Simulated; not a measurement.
All-electron atom: Hf2+ in [Xe] 4f14 5d2.

Method: Dirac Kohn-Sham, PBE, spin-unpolarised, spherical densities, finite nucleus; open shells fill j = l - 1/2 first; Fermi nuclear charge, rms radius 5.347 fm; computed with a radial shooting solver on a logarithmic mesh with Libxc functionals.

Energy parts (eV):
total: -410751.04
kinetic: 459283.13
electron-nucleus: -1021765.15
Hartree: 160148.25
exchange-correlation: -8417.27

Orbitals (lengths in bohr, moments of r in powers of bohr; <r^-3> diverges for s and p1/2; r(90%) holds 90 % of the orbital's charge):
| orbital | occ. | eigenvalue (eV) | <r^-3> | <r^4> | r(90%) |
|---|---|---|---|---|---|
| 1s1/2 | 2 | -65193.22 | - | 6.627e-07 | 0.0345 |
| 2s1/2 | 2 | -11154.90 | - | 0.0001002 | 0.125 |
| 2p1/2 | 2 | -10656.39 | - | 0.00006068 | 0.110 |
| 2p3/2 | 4 | -9464.582 | 14850 | 0.00008643 | 0.120 |
| 3s1/2 | 2 | -2552.989 | - | 0.003733 | 0.306 |
| 3p1/2 | 2 | -2331.517 | - | 0.003311 | 0.298 |
| 3p3/2 | 4 | -2076.111 | 3320 | 0.004305 | 0.318 |
| 3d3/2 | 4 | -1700.535 | 571.2 | 0.002955 | 0.290 |
| 3d5/2 | 6 | -1644.829 | 490.4 | 0.003202 | 0.296 |
| 4s1/2 | 2 | -526.1286 | - | 0.08932 | 0.673 |
| 4p1/2 | 2 | -435.3084 | - | 0.09860 | 0.691 |
| 4p3/2 | 4 | -376.8673 | 759.7 | 0.1287 | 0.738 |
| 4d3/2 | 4 | -227.4521 | 113.4 | 0.1713 | 0.794 |
| 4d5/2 | 6 | -216.7485 | 95.41 | 0.1867 | 0.811 |
| 4f5/2 | 6 | -32.5630 | 16.00 | 0.9058 | 1.14 |
| 4f7/2 | 8 | -30.8184 | 15.22 | 0.9991 | 1.16 |
| 5s1/2 | 2 | -81.6461 | - | 3.141 | 1.64 |
| 5p1/2 | 2 | -55.9671 | - | 5.132 | 1.86 |
| 5p3/2 | 4 | -48.1960 | 98.80 | 7.150 | 2.02 |
| 5d3/2 | 2 | -16.9007 | 6.285 | 48.32 | 3.27 |
| 5d5/2 | 0 | -16.3286 | 5.134 | 54.18 | 3.37 |

The highest occupied level is 5d3/2 at -16.901 eV. For comparison, the ionisation energy in NIST's Atomic Spectra Database is 22.55 eV (theoretical). In exact Kohn-Sham theory the highest level is minus the ionisation energy, but local and semilocal functionals leave it too shallow, through self-interaction and a potential that decays too fast; potentials with the right tail come closer. Summed over all electrons, <r^2> = 40.12 bohr^2, which gives a Langevin (diamagnetic) susceptibility term of -31.8 x 10^-6 cm^3/mol. The density falls to 0.001 e/bohr^3 at r = 3.70 bohr.

Beside tabulated values, note that spin-unpolarised runs miss the spin-polarisation part of the exchange energy of open shells.

Cost: the run behind this took 0.19 s (wall time) on one thread (processor not recorded).
